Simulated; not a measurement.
Results of a calculation; reference values are marked as such.
All-electron atom: Rn4+ in [Xe] 4f14 5d10 6s1.5 6p2 7s0.5 (fractional occupations, a model configuration).

Code: a radial shooting solver on a logarithmic mesh with Libxc functionals. Model: Dirac Kohn-Sham, BLYP, spin-unpolarised, spherical densities, point nucleus; open shells are shared between the two j in proportion to 2j + 1.

Energy parts (eV):
part                       energy
total                  -642680.96
kinetic                 762987.11
electron-nucleus      -1634982.61
Hartree                 240852.88
exchange-correlation    -11538.34

Orbitals (lengths in bohr, moments of r in powers of bohr; r(max) is where P^2 peaks):
[
 {"orbital": "1s1/2", "occ.": "2", "eigenvalue (eV)": "-98511.75", "r(max)": "0.009112", "<r^4>": "2.778e-07", "<r>": "0.01503", "small-component weight": "1.09e-01"},
 {"orbital": "2s1/2", "occ.": "2", "eigenvalue (eV)": "-17959.07", "r(max)": "0.05362", "<r^4>": "0.00003898", "<r>": "0.06248", "small-component weight": "2.54e-02"},
 {"orbital": "2p1/2", "occ.": "2", "eigenvalue (eV)": "-17276.73", "r(max)": "0.03889", "<r^4>": "0.00002273", "<r>": "0.05102", "small-component weight": "2.55e-02"},
 {"orbital": "2p3/2", "occ.": "4", "eigenvalue (eV)": "-14524.24", "r(max)": "0.04707", "<r^4>": "0.00003891", "<r>": "0.06045", "small-component weight": "2.21e-02"},
 {"orbital": "3s1/2", "occ.": "2", "eigenvalue (eV)": "-4438.752", "r(max)": "0.1510", "<r^4>": "0.001397", "<r>": "0.1625", "small-component weight": "8.61e-03"},
 {"orbital": "3p1/2", "occ.": "2", "eigenvalue (eV)": "-4130.190", "r(max)": "0.1403", "<r^4>": "0.001201", "<r>": "0.1532", "small-component weight": "8.56e-03"},
 {"orbital": "3p3/2", "occ.": "4", "eigenvalue (eV)": "-3507.628", "r(max)": "0.1568", "<r^4>": "0.001780", "<r>": "0.1703", "small-component weight": "7.57e-03"},
 {"orbital": "3d3/2", "occ.": "4", "eigenvalue (eV)": "-3008.507", "r(max)": "0.1212", "<r^4>": "0.001149", "<r>": "0.1475", "small-component weight": "7.46e-03"},
 {"orbital": "3d5/2", "occ.": "6", "eigenvalue (eV)": "-2878.223", "r(max)": "0.1257", "<r^4>": "0.001290", "<r>": "0.1526", "small-component weight": "7.20e-03"},
 {"orbital": "4s1/2", "occ.": "2", "eigenvalue (eV)": "-1093.392", "r(max)": "0.3379", "<r^4>": "0.02963", "<r>": "0.3564", "small-component weight": "3.03e-03"},
 {"orbital": "4p1/2", "occ.": "2", "eigenvalue (eV)": "-957.5858", "r(max)": "0.3347", "<r^4>": "0.03080", "<r>": "0.3563", "small-component weight": "2.93e-03"},
 {"orbital": "4p3/2", "occ.": "4", "eigenvalue (eV)": "-801.0478", "r(max)": "0.3674", "<r^4>": "0.04453", "<r>": "0.3915", "small-component weight": "2.55e-03"},
 {"orbital": "4d3/2", "occ.": "4", "eigenvalue (eV)": "-581.8107", "r(max)": "0.3569", "<r^4>": "0.04926", "<r>": "0.3924", "small-component weight": "2.34e-03"},
 {"orbital": "4d5/2", "occ.": "6", "eigenvalue (eV)": "-552.6621", "r(max)": "0.3666", "<r^4>": "0.05479", "<r>": "0.4034", "small-component weight": "2.25e-03"},
 {"orbital": "4f5/2", "occ.": "6", "eigenvalue (eV)": "-266.4504", "r(max)": "0.3185", "<r^4>": "0.06999", "<r>": "0.4043", "small-component weight": "1.90e-03"},
 {"orbital": "4f7/2", "occ.": "8", "eigenvalue (eV)": "-259.4044", "r(max)": "0.3229", "<r^4>": "0.07392", "<r>": "0.4101", "small-component weight": "1.86e-03"},
 {"orbital": "5s1/2", "occ.": "2", "eigenvalue (eV)": "-247.2987", "r(max)": "0.7201", "<r^4>": "0.6196", "<r>": "0.7685", "small-component weight": "8.87e-04"},
 {"orbital": "5p1/2", "occ.": "2", "eigenvalue (eV)": "-198.0660", "r(max)": "0.7484", "<r^4>": "0.7889", "<r>": "0.8101", "small-component weight": "7.97e-04"},
 {"orbital": "5p3/2", "occ.": "4", "eigenvalue (eV)": "-165.1698", "r(max)": "0.8221", "<r^4>": "1.168", "<r>": "0.8933", "small-component weight": "6.73e-04"},
 {"orbital": "5d3/2", "occ.": "4", "eigenvalue (eV)": "-94.5014", "r(max)": "0.9185", "<r^4>": "2.410", "<r>": "1.045", "small-component weight": "4.91e-04"},
 {"orbital": "5d5/2", "occ.": "6", "eigenvalue (eV)": "-89.9785", "r(max)": "0.9450", "<r^4>": "2.722", "<r>": "1.077", "small-component weight": "4.65e-04"},
 {"orbital": "6s1/2", "occ.": "1.5", "eigenvalue (eV)": "-63.8964", "r(max)": "1.596", "<r^4>": "15.78", "<r>": "1.733", "small-component weight": "2.03e-04"},
 {"orbital": "6p1/2", "occ.": "0.666667", "eigenvalue (eV)": "-50.5140", "r(max)": "1.761", "<r^4>": "25.03", "<r>": "1.935", "small-component weight": "1.63e-04"},
 {"orbital": "6p3/2", "occ.": "1.33333", "eigenvalue (eV)": "-45.0451", "r(max)": "1.941", "<r^4>": "35.95", "<r>": "2.124", "small-component weight": "1.38e-04"},
 {"orbital": "6d3/2", "occ.": "0", "eigenvalue (eV)": "-28.5315", "r(max)": "2.514", "<r^4>": "106.9", "<r>": "2.774", "small-component weight": "8.51e-05"},
 {"orbital": "6d5/2", "occ.": "0", "eigenvalue (eV)": "-27.9072", "r(max)": "2.578", "<r^4>": "116.4", "<r>": "2.837", "small-component weight": "8.23e-05"},
 {"orbital": "7s1/2", "occ.": "0.5", "eigenvalue (eV)": "-26.7778", "r(max)": "3.386", "<r^4>": "250.7", "<r>": "3.504", "small-component weight": "6.35e-05"},
 {"orbital": "7p1/2", "occ.": "0", "eigenvalue (eV)": "-22.4440", "r(max)": "3.805", "<r^4>": "393.7", "<r>": "3.916", "small-component weight": "5.36e-05"},
 {"orbital": "7p3/2", "occ.": "0", "eigenvalue (eV)": "-20.8482", "r(max)": "4.101", "<r^4>": "511.9", "<r>": "4.186", "small-component weight": "4.87e-05"}
]

The highest occupied level is 7s1/2 at -26.778 eV. The configuration is held as typed, so some empty levels lie below it. Summed over all electrons, <r^2> = 47.02 bohr^2, which gives a Langevin (diamagnetic) susceptibility term of -37.2 x 10^-6 cm^3/mol. The density falls to 0.001 e/bohr^3 at r = 4.06 bohr.

Time and hardware: the run behind this needed 0.28 s (wall time) on one thread (processor not recorded).
